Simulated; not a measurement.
Values are calculated unless marked as measured or tabulated.
Fm, configuration [Rn] 5f12 7s2. Code: a radial shooting solver on a logarithmic mesh with Libxc functionals. Model: scalar-relativistic Kohn-Sham, r2SCAN, spin-polarised, spherical densities, finite nucleus; open shells are filled with parallel spins first (spin-orbit coupling, left out, can overturn this in heavy ions); meta-GGA in the generalised Kohn-Sham scheme; Fermi nuclear charge, rms radius 5.89 fm (estimated from 0.836 A^(1/3) + 0.57 fm); hard spherical wall at 3.5 bohr.

Normalised radial functions P(r) = r R(r), r in bohr:

```
   r/bohr * 6d up, o 6d down, + 7s down (the largest magnitude, 0.848, reaches the edge; | marks zero, & curves that meet)
 0.001017                             & +
 0.001345                             & +
  0.00178                             & +
 0.002355                             &  +
 0.003116                             &  +
 0.004123                             &  +
 0.005455                             &  +
 0.007276                             & +
 0.009626                             &+
  0.01274                             &
  0.01685                           + |&
   0.0223                          +  |&
   0.0295                         +   | &
  0.03904                         +   |  &
  0.05165                            +|   &
  0.06834                             |  + &
  0.09115                             |    &+
   0.1206                             | & +
   0.1596                          &  |
   0.2111                     +&      |
   0.2794                      *o +   |
   0.3696                             |&     +
   0.4891                             |        o*+
   0.6471                             +          &
   0.8562              +              |  &
    1.142              +  &           |
    1.511      &                      | +
    1.999  &                          |                      +
    2.645         &                   |                          +
      3.5                             &
```

6d up (empty): eigenvalue 14.383 eV, 3 radial nodes at r = 0.138, 0.362, 0.906 bohr, <r> = 1.98 bohr, 90 % of the charge inside 2.70 bohr. 6d down (empty): eigenvalue 14.809 eV, 3 radial nodes at r = 0.138, 0.362, 0.907 bohr, <r> = 1.99 bohr, 90 % of the charge inside 2.71 bohr. 7s down: eigenvalue 18.366 eV, 6 radial nodes at r = 0.0131, 0.0551, 0.142, 0.309, 0.644, 1.47 bohr, <r> = 2.19 bohr, 90 % of the charge inside 2.90 bohr.

Run time: the run behind this took 0.37 s of wall time on one thread of Arm Neoverse N1. The host was shared, so the time is rough.
